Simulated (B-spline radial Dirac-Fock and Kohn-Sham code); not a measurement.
# Photoionisation of einsteinium ions at Al Kα (taken as 1486.9 eV)

Model: Dirac-Hartree-Slater photoionisation with all multipoles and Dirac-Fock thresholds. Program: an atomic code on a B-spline grid. Cross sections in kb; a dash marks an empty subshell or a threshold above the photon energy.

```
 ion  configuration  total  4f5/2  4f7/2  5p3/2  5d5/2  5f7/2
Es⁴⁺       [Rn] 5f9   1797    436    558   39.1   63.3   35.9
Es⁵⁺       [Rn] 5f8   1795    436    558   39.2   63.8   33.6
Es⁷⁺       [Rn] 5f6   1790    437    559   39.7   65.2   27.9
```

Values without a named source are computed, but for edge energies of neutral atoms, which are taken from tables.
